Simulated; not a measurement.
Reaction (ligand exchange at the Si–O bond): `[SiH3]O[CH2][SnH3]` + `[OH][Ga]([OH])[Cl]` → `[OH][Ga]([Cl])[O][SiH3]` + `O[CH2][SnH3]`

Gas-phase electronic energies from the program, PBE0-D4/def2-TZVP geometries. CBS: MP2 limit from def2 TZ/QZ plus the TZ coupled-cluster correction, frozen cores. DFT in def2-TZVPP. Elements past krypton have def2 core potentials. For Ga, Sn outer-core shells are correlated without core-valence functions, which leaves a few kJ/mol of doubt a bond. Scalar relativity is left out up to krypton. One conformer a species, not always the lowest.

Task: Is it downhill or uphill in electronic energy at CCSD(T)/CBS, and by how much? (Best estimate.)

Result: The calculation gave: Downhill: ΔE = -10.6 kJ/mol.

Task: What do these levels give: ωB97M-V, r2SCAN, CCSD(T)/def2-TZVPP, SCS-MP2/def2-QZVPP, MP2/CBS(def2), CCSD/CBS(def2)? (Best estimate.)

Result: The calculation gave: ωB97M-V -10.0, r2SCAN -11.3, CCSD(T)/def2-TZVPP -11.8, SCS-MP2/def2-QZVPP -11.4, MP2/CBS(def2) -9.1, CCSD/CBS(def2) -11.7 kJ/mol.

Largest T1 diagnostic among the species: 0.013.

In def2-TZVPP, CCSD(T) changes the Hartree–Fock value by +7.1 kJ/mol (the triples alone add +1.1 kJ/mol) and MP2 changes it by +8.6 kJ/mol.

Wall-clock times of runs on species here (6 to 12 atoms): PBE0-D4/def2-TZVPP single point (4 runs), 1.9 to 6.5 s each; PBE0-D4/def2-TZVP vibrational analysis (3 runs), 78 s to 2.1 min each. They ran on 2 to 4 threads of various AMD EPYC and Intel Xeon processors (where recorded). Some hosts were shared with other jobs. The program was a development build.
